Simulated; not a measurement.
Consider the formal exchange of groups at a C–C bond: `C[CH2][Al]([OH])[OH]` + `C[BH][GeH3]` → `CC[BH][GeH3]` + `[CH3][Al]([OH])[OH]`.

Isolated molecules relaxed with PBE0-D4/def2-TZVP; ΔE leaves out vibrations. CBS: MP2 limit from def2 TZ/QZ plus the TZ coupled-cluster correction, frozen cores. Functionals use def2-TZVPP. B3LYP here is the variant with VWN-RPA as its local correlation; programs differ in this. For Ge outer-core shells are correlated without core-valence functions, which leaves a few kJ/mol of doubt a bond. Scalar relativity is left out up to krypton. One conformer a species, not always the lowest.

`C[CH2][Al]([OH])[OH]`:

Z-matrix (Å, degrees):
```
C
C 1 1.529
H 1 1.092 2 111.6
H 1 1.092 2 111.6 3 119.1
H 1 1.094 2 111.8 3 -120.5
Al 2 1.949 1 115.5 3 -59.5
H 2 1.098 1 110.2 3 63.1
H 2 1.098 1 110.2 3 177.9
O 6 1.695 2 118.9 1 0.2
O 6 1.700 2 124.3 1 -179.8
H 9 0.956 6 122.3 2 180.0
H 10 0.955 6 124.1 2 0.1
```

`C[BH][GeH3]`:

Cartesian coordinates in Å:
```
C -1.428 -0.531 -0.481
B 0.100 -0.337 -0.639
Ge 1.284 0.598 0.772
H -1.835 -1.397 -1.007
H -1.843 0.351 -1.004
H -1.815 -0.487 0.538
H 0.635 -0.698 -1.651
H 2.276 -0.424 1.366
H 0.490 1.199 1.950
H 2.136 1.726 0.157
```

`CC[BH][GeH3]`:

```xyz
13

C    -0.614    1.487    0.372
C    -1.204    0.085    0.427
B    -0.309   -1.139    0.104
Ge    1.603   -0.971   -0.672
H    -0.161    1.689   -0.602
H    -1.368    2.256    0.552
H     0.169    1.613    1.124
H    -2.021   -0.018   -0.313
H    -1.725   -0.094    1.377
H    -0.769   -2.233    0.282
H     2.523   -0.219    0.313
H     1.601   -0.139   -1.973
H     2.276   -2.318   -0.991
```

`[CH3][Al]([OH])[OH]`:

Z-matrix (Å, degrees):
```
C
Al 1 1.933
H 1 1.094 2 110.9
H 1 1.092 2 111.7 3 120.6
H 1 1.093 2 111.0 3 -118.5
O 2 1.698 1 118.6 3 63.1
O 2 1.698 1 119.1 3 -116.8
H 6 0.954 2 125.6 1 -179.7
H 7 0.955 2 125.4 1 179.7
```

Is it downhill or uphill in electronic energy at CCSD(T)/CBS, and by how much? (An estimate is asked.)

The program gave: Downhill: ΔE = -0.12 eV.

What do these levels give: PBE0-D4, B3LYP-D4, r2SCAN, B3LYP, CCSD(T)/def2-TZVPP, CCSD/CBS(def2)? (Estimate.)

Computed: PBE0-D4 -0.10, B3LYP-D4 -0.10, r2SCAN -0.10, B3LYP -0.08, CCSD(T)/def2-TZVPP -0.11, CCSD/CBS(def2) -0.11 eV.

Largest T1 diagnostic among the species: 0.012.

In def2-TZVPP, CCSD(T) changes the Hartree–Fock value by −0.03 eV (the triples alone add −0.00 eV) and MP2 changes it by −0.04 eV.

Wall-clock times of runs on species here (9 to 13 atoms): PBE0-D4/def2-TZVPP single point (4 runs), 1.5 to 3.7 s each; B3LYP-D4/def2-TZVPP single point (4 runs), 2.3 to 6 s each; PBE0-D4/def2-TZVP relaxation (4 runs), 9 to 63 s each; PBE0-D4/def2-TZVP vibrational analysis (3 runs), 60 s to 2.7 min each; CCSD(T)/def2-TZVPP single point (4 runs), 37 s to 4.3 min each. They ran on 2 to 4 threads of Arm Neoverse V1 (where recorded). Some hosts were shared with other jobs. The program was a development build.
